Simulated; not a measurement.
CH$_{6}$ClFSi, closed shell: a relaxation.

in.yaml

```yaml
crystal:
  periodic: [false, false, false]
  atoms:
    - {symbol: Si, position_ang: [-0.468468, -0.864108, -0.205380]}
    - {symbol: C, position_ang: [0.439766, 1.000066, 0.076434]}
    - {symbol: H, position_ang: [0.380331, -1.911167, -0.791468]}
    - {symbol: H, position_ang: [-1.714642, -1.092050, 0.539673]}
    - {symbol: Cl, position_ang: [-1.337703, -0.156411, -2.008553]}
    - {symbol: H, position_ang: [0.591508, 0.026282, 0.914549]}
    - {symbol: F, position_ang: [0.476676, -1.103039, 1.428959]}
    - {symbol: H, position_ang: [1.098312, 1.430019, 0.850913]}
    - {symbol: H, position_ang: [-0.455184, 1.617499, 0.055132]}
    - {symbol: H, position_ang: [0.989304, 1.052810, -0.860360]}
basis:
  gaussian: {orbitals: def2-SVP}
hamiltonian: {xc: hf}
relax: {f_tol: 0.01, max_steps: 60, escape_saddle: true}
```

Command:

```bash
dft run in.yaml --threads 4 --pin off --events-out ev --progress --plain --max-ram 9574MiB
```

The run's output:

```
Error: invalid value for `relax.escape_saddle`: a Gaussian basis doesn't support `true`; leave it out, and run phonons on the result
```

Hardware: 4 CPU threads of an AMD EPYC, shared host. Wall time about 0.05 s.


The program refused the input.